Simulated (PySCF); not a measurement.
Molecule: SMILES C[AsH2], CH$_{5}$As.

Bonds (- single, = double, # triple, : aromatic): C1-As2. C1 carries H3, H4, H5; As2 carries H6, H7.

Frames of a GFN2-xTB Langevin trajectory at 200 K; GIAO PBE0/pcSseg-1 shieldings in PySCF 2.14, gas phase, non-relativistic; equivalent atoms averaged within each frame.

Referencing at the same level of theory: ¹³C (σ = 186.93 ppm), ¹H (σ = 31.72 ppm) against TMS; ⁷⁵As (σ = 1988.70 ppm) vs AsH3. The references are static minima.

**Question.** How do the shifts (ppm) fluctuate along the trajectory?

**Answer.** 
```csv
time (fs),C1,As2,H6/H7,H3/H4/H5
optimised geometry,-2.1,229,2.96,1.00
250,-4.5,271,3.22,1.39
425,-3.9,190,2.90,1.01
625,-0.6,216,2.36,1.16
800,-5.0,209,2.80,0.91
1000,-1.6,233,2.90,0.71
mean of frames,-3.1,224,2.84,1.04
standard deviation,1.9,31,0.31,0.26
```

5 frames give an uncertainty of the mean of about the standard deviation over 2.2 at best, since frames this close in time may not be independent; classical motion lacks zero-point vibration, and the reference would need the same averaging.

Run times: 6 timed runs behind this (PBE0/pcSseg-1 NMR shielding; inputs of 7 atoms) took 3.3 to 5.1 s of wall time each (median 4 s), on one thread (processor not recorded).
